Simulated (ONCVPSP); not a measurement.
**What one change does to a pseudopotential (uranium (U), ONCV)**

uranium (U), optimised norm-conserving Vanderbilt (ONCV), made with ONCVPSP 4.0.1 (PBE, fully relativistic). Core [Xe] 4f14 5d10, reference 5f3 6s2 6p6 6d1 7s2. Waves: 6s+7s: rc 2.10 bohr, ncon 4, nbas 7, qcut 4.3 1/bohr, 2 projectors; 6p: rc 1.90 bohr, ncon 3, nbas 6, qcut 3.5 1/bohr, 2 projectors, debl 1.5 Ha; 6d: rc 3.65 bohr, ncon 5, nbas 10, qcut 4.3 1/bohr, 2 projectors, debl 2.8 Ha; 5f: rc 1.55 bohr, ncon 3, nbas 8, qcut 12.8 1/bohr, 2 projectors, debl 3.3 Ha. Local part: polynomial inside 1.35 bohr (lpopt 1, dvloc0 0 Ha). Core correction: Teter function, fcfact 3.5, rcfact 1.8.

Open shells are filled in proportion to 2j + 1.

All-electron outer shells of the reference configuration (PBE, scalar-relativistic, ld1.x):

| shell | level (eV) | outermost node (bohr) | outermost maximum (bohr) |
| --- | --- | --- | --- |
| 5d | -98.98 | 0.43 | 0.80 |
| 6s | -47.86 | 0.78 | 1.35 |
| 6p | -23.24 | 0.89 | 1.61 |
| 7s | -4.23 | 1.75 | 3.50 |
| 5f | -3.34 | 0.44 | 1.05 |
| 6d | -2.33 | 1.07 | 2.41 |

Change: d: rc 5.32.

Cutoffs: the cutoffs (Ha) at which the residual kinetic energy of the hardest occupied pseudo-wave falls to 1 and 0.1 mHa per electron; they do not see the model core or the augmentation charge, which bear on the density cutoff. Errors are all-electron minus pseudo energies relative to the spin-unpolarised reference configuration.

Task: How do hardness, ghosts and transferability respond?

Result: The potential gets neither clearly harder nor softer (51 Ha and 59 Ha → 51 Ha and 59 Ha); a bound ghost appears in d, which as a rule spoils a file; the number of tests with a reliable result goes from 3 to 1.

```csv
quantity,base,changed
"cutoff, loose",51 Ha,51 Ha
"cutoff, tight",59 Ha,59 Ha
loose cutoff by channel,"s 10 Ha, p 28 Ha, d 5.0 Ha, f 51 Ha","s 10 Ha, p 28 Ha, d 3.8 Ha, f 51 Ha"
bound ghosts,none,"d5/2, d3/2"
GHOST(+) flags under 300 eV,"s at 2.8 eV, p3/2 at 94.0 eV, p1/2 at 128.0 eV","s at 2.8 eV, p3/2 at 94.0 eV, p1/2 at 128.0 eV"
tests with a reliable result,3 of 4,1 of 4
"error for 5f3 6s2 6p6 6d2 7s1, meV [ΔE 1.97 eV]",-13,+1.2
s: phases at 2.13 bohr within 0.05 rad from the reference energy up to (Ha; the scan ends near 5),to the end of the scan,to the end of the scan
p3/2: phases at 1.93 bohr within 0.05 rad from the reference energy up to (Ha; the scan ends near 5),3.0,3.0
p1/2: phases at 1.93 bohr within 0.05 rad from the reference energy up to (Ha; the scan ends near 5),2.8,2.8
f7/2: phases at 1.57 bohr within 0.05 rad from the reference energy up to (Ha; the scan ends near 5),to the end of the scan,to the end of the scan
f5/2: phases at 1.57 bohr within 0.05 rad from the reference energy up to (Ha; the scan ends near 5),to the end of the scan,to the end of the scan
"rms error of d²Exc/dni dnj with the model core, mHa",1.53,1.61
```

 A true bound ghost makes a file unfit for plane-wave use even where its test errors are small: the radial tests pick states by their node count and pass the ghost by.

The phases are scanned on a grid, which can step over a narrow ghost, so a range of agreement may be shorter than given.

Cost: of two timed runs behind this, the shorter took 10 s of wall time and the longer 11 s, on one thread (processor not recorded).
